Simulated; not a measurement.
The numbers below are computed, except where a source is named.
Ar+, configuration [Ne] 3s2 3p5. Code: a radial shooting solver on a logarithmic mesh with Libxc functionals. Model: Dirac Kohn-Sham, PBE, spin-unpolarised, spherical densities, finite nucleus; open shells are shared between the two j in proportion to 2j + 1; Fermi nuclear charge, rms radius 3.4274 fm.

Unscreened Slater integrals over Kohn-Sham orbitals (cm^-1). Large and small components are both included.

| integral | value |
|---|---|
| F0(3p3/2,3p3/2) | 127790 |
| F2(3p3/2,3p3/2) | 63942 |
| F0(3p3/2,3p1/2) | 128120 |
| G2(3p3/2,3p1/2) | 64092 |
| F0(3p3/2,3s1/2) | 135490 |
| G1(3p3/2,3s1/2) | 89436 |
| F0(3p3/2,2p3/2) | 175050 |
| F2(3p3/2,2p3/2) | 30060 |
| G0(3p3/2,2p3/2) | 11819 |
| G2(3p3/2,2p3/2) | 11924 |
| F0(3p1/2,3p1/2) | 128450 |
| F0(3p1/2,3s1/2) | 135880 |
| G1(3p1/2,3s1/2) | 89788 |
| F0(3p1/2,2p3/2) | 175880 |
| G2(3p1/2,2p3/2) | 11955 |
| F0(3s1/2,3s1/2) | 144670 |
| F0(3s1/2,2p3/2) | 192840 |
| G1(3s1/2,2p3/2) | 14467 |
| F0(2p3/2,2p3/2) | 533130 |
| F2(2p3/2,2p3/2) | 248110 |

Timing: the calculation behind this took 0.08 s of wall time on one thread (processor not recorded).
